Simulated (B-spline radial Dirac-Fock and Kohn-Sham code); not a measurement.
**Magnetic form factor of the 4d shell of Lr⁵⁸⁺**

System: lawrencium as Lr⁵⁸⁺ in the configuration [Kr] 4d9.

Input file task.json (cfg lists n, l and occupation; rrms is the nuclear radius in fm):

```json
{"items": [{
  "Z": 103,
  "q": 58,
  "cfg": [[1, 0, 2], [2, 0, 2], [2, 1, 6], [3, 0, 2], [3, 1, 6], [3, 2, 10], [4, 0, 2], [4, 1, 6], [4, 2, 9]],
  "A": 266,
  "rrms": 5.9465,
  "do": ["scatter"],
  "s": [0.0, 0.05, 0.1, 0.15, 0.2, 0.25, 0.3, 0.35, 0.4, 0.45, 0.5, 0.6, 0.7, 0.8, 0.9, 1.0, 1.1, 1.2, 1.4, 1.6, 1.8, 2.0, 2.5, 3.0, 3.5, 4.0, 5.0, 6.0],
  "pz": [0, 0.1, 0.15, 0.21, 0.31, 0.45, 0.66, 0.97, 1.4, 2.1, 3.0, 4.4, 6.4, 9.4, 14.0, 20.0, 29.0, 43.0, 63.0, 91.0, 130.0],
  "hv_scatter": [5000, 8047.8, 10000, 20000, 30000, 50000, 100000, 500000]
}]}
```

Command: `python xray_run.py task.json out`

Model: Dirac-Fock densities. Program: a B-spline atomic structure program. ⟨j_K⟩ is the integral of the 4d radial density with the spherical Bessel function j_K(4πsr), s = sin θ/λ.

```csv
s (Å⁻¹),⟨j0⟩,⟨j2⟩,⟨j4⟩
0,1.0000,0.0000,0.0000
0.05,0.9985,0.0006,0.0000
0.1,0.9939,0.0024,0.0000
0.15,0.9863,0.0055,0.0000
0.2,0.9758,0.0096,0.0000
0.25,0.9624,0.0149,0.0001
0.3,0.9463,0.0213,0.0002
0.35,0.9275,0.0286,0.0003
0.4,0.9063,0.0368,0.0005
0.45,0.8827,0.0458,0.0008
0.5,0.8570,0.0556,0.0012
0.6,0.7999,0.0767,0.0024
0.7,0.7368,0.0993,0.0043
0.8,0.6693,0.1225,0.0070
0.9,0.5992,0.1453,0.0106
1,0.5283,0.1669,0.0152
1.1,0.4583,0.1864,0.0208
1.2,0.3906,0.2032,0.0275
1.4,0.2672,0.2268,0.0434
1.6,0.1653,0.2356,0.0618
```

Radial moments of the shell: ⟨r²⟩ = 0.08296, ⟨r⁴⟩ = 0.01007, ⟨r⁶⟩ = 0.001603 in powers of bohr.

Values without a named source are computed, but for edge energies of neutral atoms, which are taken from tables.
